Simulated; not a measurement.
Correlation energies of `[CH3][Al]([CH3])[GeH3]` by basis set

```
atom   x (Å)   y (Å)   z (Å)
  C1   1.835  -0.522  -0.812
 Al2   0.065  -0.178  -0.056
  C3  -1.183  -1.661   0.200
 Ge4  -0.619   2.123   0.588
  H5   1.749  -1.001  -1.793
  H6   2.394  -1.220  -0.178
  H7   2.441   0.379  -0.930
  H8  -0.743  -2.426   0.850
  H9  -1.394  -2.154  -0.755
 H10  -2.137  -1.360   0.638
 H11  -0.996   2.224   2.083
 H12   0.461   3.200   0.346
 H13  -1.874   2.596  -0.181
```

Charge 0, multiplicity 1. Correlated methods include outer-core shells of Ge, which these sets cover unevenly. Scalar relativity is left out up to krypton. The structure was optimised at the PBE0-D4/def2-TZVP level. Frozen core, restricted reference, the Gaussian-basis code of the program.

```json
{"basis": "def2-SVP", "HF (Eh)": "?", "MP2 corr.": "-0.59441", "CCSD corr.": "-0.64806", "(T)": "?", "CCSD(T) total": "?"}
{"basis": "def2-TZVPP", "HF (Eh)": "?", "MP2 corr.": "-0.70574", "CCSD corr.": "-0.75743", "(T)": "-0.02740", "CCSD(T) total": "?"}
{"basis": "def2-QZVPP", "HF (Eh)": "-2398.35962", "MP2 corr.": "?", "CCSD corr.": "–", "(T)": "–", "CCSD(T) total": "–"}
```

Problem. Fill in the withheld values. (Best estimate.)

Solution. The calculation gave: def2-SVP HF (Eh): -2397.86939; def2-SVP (T): -0.01804; def2-SVP CCSD(T) total: -2398.53549; def2-TZVPP HF (Eh): -2398.30656; def2-TZVPP CCSD(T) total: -2399.09139; def2-QZVPP MP2 corr.: -0.99820.

Wall-clock times of runs on this molecule (13 atoms): PBE0-D4/def2-SVP single point, 4.6 s on 2 threads; PBE0-D4/def2-TZVPP single point, 17 s on one NVIDIA H100 GPU, with 2 threads; MP2/def2-QZVPP single point, 25 s on one NVIDIA H100 GPU, with 2 threads; PBE0-D4/def2-TZVP vibrational analysis, 2.4 min on one NVIDIA H100 GPU, with 2 threads. The processor was AMD EPYC 7R13. The hosts and some GPUs were shared with other jobs. The program was a development build.
